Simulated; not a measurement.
Reactions of C$_{2}$H$_{7}$NSn (`C[CH2][Sn][NH2]`).

Program: an electronic-structure code. Geometries: PBE0-D4/def2-TZVP. ΔE: electronic, gas phase. CCSD(T)/CBS adds triple-zeta CCSD(T) − MP2 to the extrapolated MP2 energy (def2 sets, frozen cores). This one scheme is used for every species. Functionals use def2-TZVPP. def2 core potentials past Kr. For Br, Ge, Sn outer-core shells are correlated without core-valence functions, which leaves a few kJ/mol of doubt a bond. Scalar relativity is left out up to krypton. One conformer a species, not always the lowest.

```json
{"reaction": "`C[CH2][Sn][NH2]` + `C[O][AlH][SH]` → `C[O][Sn][NH2]` + `C[CH2][AlH][SH]`", "PBE0-D4 (kcal/mol)": "9.3", "MP2/CBS(def2) (kcal/mol)": "10.2", "r2SCAN-D4 (kcal/mol)": "8.9", "HF/CBS(def2) (kcal/mol)": "12.6"}
{"reaction": "`C[CH2][Sn][NH2]` + `CC1=C(F)C1` → `C[CH2][Sn][CH3]` + `NC1=C(F)C1`", "PBE0-D4 (kcal/mol)": "22.3", "MP2/CBS(def2) (kcal/mol)": "26.0", "r2SCAN-D4 (kcal/mol)": "24.2", "HF/CBS(def2) (kcal/mol)": "24.5"}
{"reaction": "`C[CH2][Sn][NH2]` + `SB(S)Br` → `[NH2][Sn][Br]` + `CCB(S)S`", "PBE0-D4 (kcal/mol)": "-30.3", "MP2/CBS(def2) (kcal/mol)": "-28.5", "r2SCAN-D4 (kcal/mol)": "-30.7", "HF/CBS(def2) (kcal/mol)": "-35.0"}
{"reaction": "`C[CH2][Sn][NH2]` + `C1NCS1` → `CN1CSC1` + `[CH3][Sn][NH2]`", "PBE0-D4 (kcal/mol)": "-0.7", "MP2/CBS(def2) (kcal/mol)": "-0.6", "r2SCAN-D4 (kcal/mol)": "-1.4", "HF/CBS(def2) (kcal/mol)": "-1.1"}
{"reaction": "`C[CH2][Sn][NH2]` + `OB(F)Br` → `[NH2][Sn][F]` + `CCB(O)Br`", "PBE0-D4 (kcal/mol)": "-2.6", "MP2/CBS(def2) (kcal/mol)": "-3.6", "r2SCAN-D4 (kcal/mol)": "-3.5", "HF/CBS(def2) (kcal/mol)": "-2.4"}
{"reaction": "`C[CH2][Sn][NH2]` + `[CH3][AlH][N]([SiH3])[SiH3]` → `[NH2][Sn][N]([SiH3])[SiH3]` + `C[CH2][AlH][CH3]`", "PBE0-D4 (kcal/mol)": "7.2", "MP2/CBS(def2) (kcal/mol)": "6.8", "r2SCAN-D4 (kcal/mol)": "7.4", "HF/CBS(def2) (kcal/mol)": "9.1"}
{"reaction": "`C[CH2][Sn][NH2]` + `CC[BH][GeH3]` → `C[CH2][Sn][CH2]C` + `N[BH][GeH3]`", "PBE0-D4 (kcal/mol)": "-15.5", "MP2/CBS(def2) (kcal/mol)": "-15.2", "r2SCAN-D4 (kcal/mol)": "-13.8", "HF/CBS(def2) (kcal/mol)": "-13.7"}
{"reaction": "`C[CH2][Sn][NH2]` + `[OH][Sn][SH]` → `C[S][Sn][OH]` + `[CH3][Sn][NH2]`", "PBE0-D4 (kcal/mol)": "0.2", "MP2/CBS(def2) (kcal/mol)": "0.2", "r2SCAN-D4 (kcal/mol)": "-0.3", "HF/CBS(def2) (kcal/mol)": "1.4"}
{"reaction": "`C[CH2][Sn][NH2]` + `[F][Al]([Cl])[Br]` → `C[CH2][Sn][Br]` + `[NH2][Al]([F])[Cl]`", "PBE0-D4 (kcal/mol)": "-12.8", "MP2/CBS(def2) (kcal/mol)": "-12.1", "r2SCAN-D4 (kcal/mol)": "-12.1", "HF/CBS(def2) (kcal/mol)": "-15.4"}
{"reaction": "`C[CH2][Sn][NH2]` + `COB(F)Cl` → `C[CH2][Sn][Cl]` + `COB(N)F`", "PBE0-D4 (kcal/mol)": "-27.9", "MP2/CBS(def2) (kcal/mol)": "-26.6", "r2SCAN-D4 (kcal/mol)": "-26.9", "HF/CBS(def2) (kcal/mol)": "-33.7"}
```

**Question.** Give the CCSD(T)/CBS values in the same order. (An estimate is asked.)

**Answer.** The program gave: 10.0, 25.2, -29.0, -0.4, -3.2, 7.3, -15.1, 0.5, -12.0, -27.0 kcal/mol.

Largest T1 diagnostic: 0.017, for `[NH2][Sn][F]`.

Wall times of runs on species here (4 to 15 atoms): PBE0-D4/def2-TZVPP single point (30 runs), 0.9 to 8.5 s each on 2 to 4 threads, plus one NVIDIA H100 GPU for 2 of the runs; r2SCAN-D4/def2-TZVPP single point (30 runs), 1.7 to 14 s each on 2 to 4 threads, plus one NVIDIA H100 GPU for 2 of the runs; PBE0-D4/def2-TZVP relaxation (30 runs), 7.5 to 68 s each on 2 to 4 threads, plus one NVIDIA H100 GPU for 3 of the runs; CCSD(T)/def2-TZVPP single point (30 runs), 5.5 s to 4.3 min each on 2 to 4 threads, plus one NVIDIA H100 GPU for 4 of the runs; PBE0-D4/def2-TZVP vibrational analysis (25 runs), 23 s to 6.4 min each on 2 to 4 threads. They ran on various AMD EPYC, Arm Neoverse and Intel Xeon processors (where recorded). Some hosts and some GPUs were shared with other jobs. The program was a development build.
